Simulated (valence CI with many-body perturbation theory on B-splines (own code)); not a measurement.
Rf⁹⁸⁺: what the settings do

Computed by configuration interaction combined with many-body perturbation theory (CI+MBPT): four valence electrons over a frozen Dirac-Fock core [He], a basis of 6 s, 6 p, 5 d, 3 f, 1 g functions for each j, with the one-electron correlation potential Σ1 (screened to all orders), the two-electron term Σ2, the three-electron term Σ3, Breit, model QED; selected single and double excitations, second order for the rest, scaled by the run's own slope (own B-spline code, finite nucleus).

No measured spectrum was set against this ion. As an estimate, large intervals hold to a few tenths of a per cent, small ones and those within an open d or f shell to about a per cent.

The reference run has the lowest level (2s^2 2p1/2^2) J=0 and an ionisation energy of 42657.8 eV. Its largest variational space holds 7330 state functions.

Levels are named by their leading jj configuration (3d3/2^4 stands for four electrons in 3d with j = 3/2), which in mixed levels can hold well under half, so a name can repeat and another be missing. Letters in brackets count levels of one name in rising energy.

Changed runs:
A. scale of Σ1 1 → 0
B. correlating orbitals by l 3 3 3 2 1 → 4 4 0 0 0
C. box radius (bohr) 0.58958 → 1.27
D. start configuration 2s2 2p2 → 2s4 (bad on purpose)

Excitation energies of the reference run in Ry, and shifts in cm⁻¹:

```csv
Level,Reference,A,B,C
(2s^2 2p1/2 2p3/2) J=1,548.9,-5834,-1569,-16
(2s^2 2p1/2 2p3/2) J=2,549.8,-5830,-168,-16
(2s 2p1/2^2 2p3/2) J=2,588.2,+176,+250,-18
(2s 2p1/2^2 2p3/2) J=1,599.0,+172,+5851,-19
(2s^2 2p3/2^2) J=2,1105.1,-11648,-1551,-32
(2s^2 2p3/2^2) J=0,1112.9,-11658,-931,-32
(2s 2p1/2 2p3/2^2) J=2 [a],1135.1,-5674,-3856,-33
(2s 2p1/2 2p3/2^2) J=3,1138.2,-5660,-13,-34
(2s 2p1/2 2p3/2^2) J=0,1147.8,-5689,+1267,-33
(2s 2p1/2 2p3/2^2) J=2 [b],1150.4,-5670,+5390,-34
(2s 2p1/2 2p3/2^2) J=1 [a],1150.4,-5670,+3681,-34
(2s 2p1/2 2p3/2^2) J=1 [b],1151.0,-5673,+3439,-34
Ionisation energy (eV),42657.8,-1.0,-1.0,-0.0023
```

Run D: It gave no result: a shell was given more electrons than it holds. The program said: "a valence shell holds more than 4l+2 electrons".

Time and hardware: 4 of the runs behind this took 3.2 to 5.1 s of wall time each, on one thread of Arm Neoverse V2. The hosts were shared, so the times are rough.
